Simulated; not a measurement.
Reactions of C$_{2}$H$_{5}$B$_{2}$N, SMILES `BB1C=NC1`.

Computed with an electronic-structure code on PBE0-D4/def2-TZVP structures; ΔE is electronic, products minus reactants. CBS: MP2 limit from def2 TZ/QZ plus the TZ coupled-cluster correction, frozen cores. This one scheme is used for every species, atoms too. DFT in def2-TZVPP. Open shells (•) are unrestricted, without spin–orbit coupling. Spin–orbit coupling would lower the free atoms: a little for B, C. For As outer-core shells are correlated without core-valence functions, so the limit isn't a true one: a few kJ/mol of doubt a bond, and 10 to 20 or more in all where bonds break to atoms. Scalar relativity is left out up to krypton. One conformer a species, not always the lowest. Close contacts that the SMILES don't draw, and that count in the energies: N···B 1.93 Å in `BB1C=NC1`; N···B 1.89 Å in `B1C=NC1`; N···B 2.03 Å in `FB1C=NC1`; H···B 1.36 Å in `B[As](C)[SiH3]`.

```
                                                  reaction  ωB97X-V (eV)  MP2/CBS(def2) (eV)  CCSD(T)/CBS(def2) (eV)
                 `BB1C=NC1` + `N=CF` → `BN=CF` + `B1C=NC1`         -1.21               -1.28                   -1.21
                      `BB1C=NC1` → 2 B• + 2 C• + 5 H• + N•         40.47               40.95                   40.00
 `BB1C=NC1` + `C[Si](O)(O)O` → `BO[Si](C)(O)O` + `B1C=NC1`         -1.47               -1.51                   -1.48
                         `BB1C=NC1` + H₂ → `B1C=NC1` + BH₃         -0.22               -0.21                   -0.21
     `BB1C=NC1` + `OC[SiH2]Cl` → `BOC[SiH2]Cl` + `B1C=NC1`         -1.59               -1.65                   -1.61
               `BB1C=NC1` + `N=C=O` → `BN=C=O` + `B1C=NC1`         -1.21               -1.28                   -1.22
                       `BB1C=NC1` + H–F → `FB1C=NC1` + BH₃         -1.51               -1.39                   -1.43
`BB1C=NC1` + `C[AsH][SiH3]` → `B[As](C)[SiH3]` + `B1C=NC1`         -0.43               -0.71                   -0.54
 `BB1C=NC1` + `O[Si](O)(O)O` → `BO[Si](O)(O)O` + `B1C=NC1`         -1.40               -1.44                   -1.41
```

Largest T1 diagnostic: 0.018, for `N=C=O`.

Wall-clock times of runs on species here (2 to 13 atoms): PBE0-D4/def2-TZVPP single point (18 runs), 0.05 to 5 s each on 2 to 4 threads, plus one NVIDIA H100 GPU for one of the runs; wB97X-V/def2-TZVPP single point (18 runs), 0.15 to 13 s each on 2 to 4 threads, plus one NVIDIA H100 GPU for one of the runs; CCSD(T)/def2-TZVPP single point (18 runs), 0.1 s to 4.6 min each on 2 to 4 threads, plus one NVIDIA H100 GPU for 2 of the runs; PBE0-D4/def2-TZVP vibrational analysis (15 runs), 0.15 s to 4.1 min each on 2 to 4 threads. They ran on various AMD EPYC, Arm Neoverse and Intel Xeon processors (where recorded). Some hosts and some GPUs were shared, and the program was a development build.
